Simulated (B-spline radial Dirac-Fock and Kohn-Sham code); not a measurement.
Level of theory: Dirac-Fock energy differences between relaxed states, corrected for Breit and QED terms; a radial B-spline solver. Free atoms and ions in their tabulated ground configurations, energies from the vacuum level.

**Question.** Order these levels by binding energy, lowest first.
A. Np³⁺ 5f
B. Pu⁺ 6p1/2
C. Hg²⁺ 5d3/2
D. Rn²⁺ 6s
E. I³⁺ 5s
F. Ge²⁺ 3d3/2

**Answer.** A (31.13 eV), C (34.86 eV), B (40.40 eV), D (46.01 eV), E (50.76 eV), F (58.64 eV).

Values without a named source are computed, but for edge energies of neutral atoms, which are taken from tables.
